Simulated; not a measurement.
One start relaxed at several levels (unnamed code in def2-SVP; PBE unrestricted, r2SCAN unrestricted, PBE0 unrestricted): Al(Et)3, multiplicity 1.

```xyz
22

Al     0.0283     0.0720     0.3857
C      1.6329     0.6637    -0.7553
C      1.3238     0.8073    -2.3229
H      2.4419    -0.0624    -0.5965
H      1.9857     1.6079    -0.4343
H      0.6340     1.5531    -2.5164
H      0.9388    -0.1597    -2.6938
H      2.2858     0.9887    -2.8232
C     -1.8458    -0.2405    -0.3289
C     -2.3147     0.6662    -1.4462
H     -2.5274    -0.1239     0.5657
H     -1.9647    -1.2756    -0.6577
H     -1.7518     0.5452    -2.3321
H     -2.2617     1.7536    -1.1493
H     -3.3891     0.4661    -1.6321
C      0.4037    -0.2043     2.3015
C      0.8122    -1.6250     2.6250
H     -0.4834     0.0269     2.9125
H      1.1792     0.5280     2.6643
H      1.7699    -1.8836     2.1390
H      0.0524    -2.3650     2.3830
H      1.0498    -1.7388     3.7122
```
Charge 0, spin multiplicity 1.

Bonds are judged by distance (1.2 times the sum of covalent radii, 1.32 for bridging hydrogen, 1.5 where pieces are held stiffly; atoms across a flat four-ring of two O, N, S or halogen bridges, and doubly bridged s-block atoms, are not joined).

| level | first stationary point | lowering from it (kcal/mol) | final structure | point group | Al–C bonds (Å) | C–C bonds (Å) | C–H bonds (Å) | lowest mode (cm⁻¹) | rough cost (core-s, shared machine) |
|---|---|---|---|---|---|---|---|---|---|
| PBE | minimum | 0.0 | same bonds, trigonal planar | C1 | 1.989 | 1.537 to 1.538 | 1.110 to 1.117 | 27 | 1000 |
| r2SCAN | minimum | 0.0 | same bonds, trigonal planar | C1 | 1.974 to 1.975 | 1.533 to 1.534 | 1.102 to 1.111 | 35 | 2000 |
| PBE0 | minimum | 0.0 | same bonds, trigonal planar | C1 | 1.976 to 1.977 | 1.528 to 1.529 | 1.102 to 1.109 | 29 | 3000 |

No other multiplicity that converged ends lower. At the end point <S²> = 0.00.
